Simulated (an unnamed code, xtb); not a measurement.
One start relaxed at several levels (xtb for GFN2-xTB, else the unnamed code in def2-TZVP; the unnamed code runs restricted): GeF3(CH3), start shape: square planar, trans C/F, F/F.

```xyz
8

Ge     0.0472    -0.6575     0.6035
C     -0.0561     0.7816    -0.7174
H      0.2423     1.7223    -0.2546
H      0.6109     0.5594    -1.5503
H     -1.0790     0.8660    -1.0842
F     -1.6302    -0.3531     1.0661
F      0.1404    -1.9569     1.7962
F      1.7245    -0.9618     0.1408
```
Charge 0, spin multiplicity 1.

The start has about Cs symmetry, which a relaxation tends to keep; saddle points are then followed down their imaginary modes, and whether a run stops on one can hang on numerical noise. Bonds are judged by distance (1.2 times the sum of covalent radii, 1.32 for bridging hydrogen, 1.5 where pieces are held stiffly; atoms across a flat four-ring of two O, N, S or halogen bridges, and doubly bridged s-block atoms, are not joined).

```csv
level,first stationary point,lowering from it (kcal/mol),final structure,point group,C–Ge bonds (Å),F–Ge bonds (Å),C–H bonds (Å),lowest mode (cm⁻¹),"rough cost (core-s, shared machine)"
GFN2-xTB,"first-order saddle, 46i cm⁻¹",0.1,"same bonds, four-coordinate with largest angles of 116° and 116°",C3,1.966,1.721,1.086,44,-
PBE,minimum,0.0,"same bonds, tetrahedral",C3v,1.930,1.739,1.096,79,200
PBE0,minimum,0.0,"same bonds, tetrahedral",C3v,[?],[?],[?],85,300
```

Q: Estimate the withheld PBE0 entries.

A: 
- PBE0, C–Ge bonds (Å): 1.911
- PBE0, F–Ge bonds (Å): 1.714
- PBE0, C–H bonds (Å): 1.089
